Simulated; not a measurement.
The numbers below are computed, except where a source is named.
No11+, configuration [Rn] 5f5 (the NIST ground configuration). Level of theory: Dirac Kohn-Sham, PBE, spin-unpolarised, spherical densities, point nucleus; open shells are shared between the two j in proportion to 2j + 1 (a radial shooting solver on a logarithmic mesh with Libxc functionals).

Normalised radial functions P(r) = r R(r) (large component), r in bohr:

r,5d5/2,6p1/2
0.0008699,0.0000,0.0235
0.00134,0.0001,0.0333
0.002048,0.0002,0.0476
0.003154,0.0007,0.0698
0.004819,0.0023,0.1023
0.007423,0.0073,0.1491
0.01143,0.0224,0.2057
0.01747,0.0628,0.2471
0.02691,0.1611,0.2145
0.04113,0.3431,0.0338
0.06335,0.5556,-0.2556
0.0968,0.5024,-0.2972
0.1491,-0.1507,0.1949
0.2278,-0.8131,0.4322
0.3509,-0.1479,-0.3674
0.5363,1.2059,-0.5096
0.826,1.1870,0.7749
1.262,0.3634,1.0585
1.944,0.0292,0.3103
2.971,0.0004,0.0191

5d5/2: eigenvalue -348.40 eV, 2 radial nodes at r = 0.138, 0.367 bohr, <r> = 0.702 bohr, 90 % of the charge inside 1.01 bohr. 6p1/2: eigenvalue -216.28 eV, 4 radial nodes at r = 0.0434, 0.130, 0.298, 0.648 bohr, <r> = 1.14 bohr, 90 % of the charge inside 1.59 bohr.

Time and hardware: the calculation behind this needed 0.34 s of wall time on one thread (processor not recorded).
